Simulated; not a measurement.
Reaction (ligand exchange at the Al–C bond): `C=C[C](=C)[AlH2]` + `[SiH3]N[SiH3]` → `[AlH2][N]([SiH3])[SiH3]` + `C=CC=C`

Gas-phase electronic energies from the program, PBE0-D4/def2-TZVP geometries. CBS: MP2 limit from def2 TZ/QZ plus the TZ coupled-cluster correction, frozen cores. This one scheme is used for every species. DFT in def2-TZVPP. B3LYP here is the variant with VWN-RPA as its local correlation; programs differ in this. One conformer a species, not always the lowest.

(1) Is it downhill or uphill in electronic energy at CCSD(T)/CBS, and by how much? (Estimate.)

(2) What do these levels give: PBE-D4, r2SCAN, PBE0, B3LYP, SCS-MP2/def2-TZVPP, CCSD/def2-TZVPP, CCSD(T)/def2-TZVPP, HF/def2-QZVPP, MP2/def2-QZVPP, SCS-MP2/def2-QZVPP, HF/CBS(def2), CCSD/CBS(def2)? (Best estimate.)

Largest T1 diagnostic among the species: 0.012.

Answers

(1) The calculation gave: Downhill: ΔE = -25.2 kcal/mol.

(2) The program gave: PBE-D4 -24.2, r2SCAN -25.6, PBE0 -23.9, B3LYP -24.4, SCS-MP2/def2-TZVPP -25.4, CCSD/def2-TZVPP -25.2, CCSD(T)/def2-TZVPP -25.3, HF/def2-QZVPP -24.7, MP2/def2-QZVPP -25.4, SCS-MP2/def2-QZVPP -25.4, HF/CBS(def2) -24.8, CCSD/CBS(def2) -25.2 kcal/mol.

In def2-TZVPP, CCSD(T) changes the Hartree–Fock value by −0.8 kcal/mol (the triples alone add −0.1 kcal/mol) and MP2 changes it by −0.9 kcal/mol.

Wall-clock times of runs on species here (10 to 12 atoms): PBE0-D4/def2-TZVPP single point (4 runs), 1.9 to 4.3 s each; PBE0-D4/def2-TZVP vibrational analysis (3 runs), 86 s to 2.8 min each. They ran on 2 to 4 threads of Intel Xeon 6975P-C or Intel Xeon Platinum 8375C (where recorded). Some hosts were shared with other jobs. The program was a development build.
